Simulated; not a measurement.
Question: These are the eigenvalues of the occupied orbitals of an atom or ion with whole-number occupations (hartree). Method: Dirac Kohn-Sham, exchange-only B88, spin-unpolarised, spherical densities, point nucleus; computed with a radial shooting solver on a logarithmic mesh with Libxc functionals.

| orbital | eigenvalue |
|---|---|
| 1s1/2 | -5799.188 |
| 2s1/2 | -1137.892 |
| 2p1/2 | -1100.322 |
| 2p3/2 | -835.2817 |
| 3s1/2 | -298.1309 |
| 3p1/2 | -281.2847 |
| 3p3/2 | -218.2703 |
| 3d3/2 | -193.3950 |
| 3d5/2 | -181.7292 |
| 4s1/2 | -81.39724 |
| 4p1/2 | -73.59082 |
| 4p3/2 | -56.18489 |
| 4d3/2 | -44.37147 |
| 4d5/2 | -41.37084 |
| 4f5/2 | -25.80631 |
| 4f7/2 | -24.95374 |
| 5s1/2 | -19.46558 |
| 5p1/2 | -16.18469 |
| 5p3/2 | -11.51561 |
| 5d3/2 | -6.84417 |
| 5d5/2 | -6.16499 |
| 6s1/2 | -3.08576 |
| 6p1/2 | -2.07264 |
| 6p3/2 | -1.31901 |
| 5f5/2 | -0.93980 |
| 5f7/2 | -0.83028 |
| 7s1/2 | -0.42832 |
| 6d3/2 | -0.33112 |

Which element is it, and in what charge state? The configuration may be excited. Open shells, if any, fill j = l - 1/2 first.

Answer: Z = 104, rutherfordium, charge +1: Rf+ in [Rn] 5f14 6d1 7s2. The list shows which subshells hold electrons but not how many an open one holds; the 1s level, -5799.2 hartree, gives Z - s = 107.7 by -(Z - s)^2/2, which with screening and relativity narrows Z to a few neighbours, and the depths of the outer levels then fix element, charge and occupations together.

Run time: the run behind this took 0.31 s of wall time on one thread (processor not recorded).
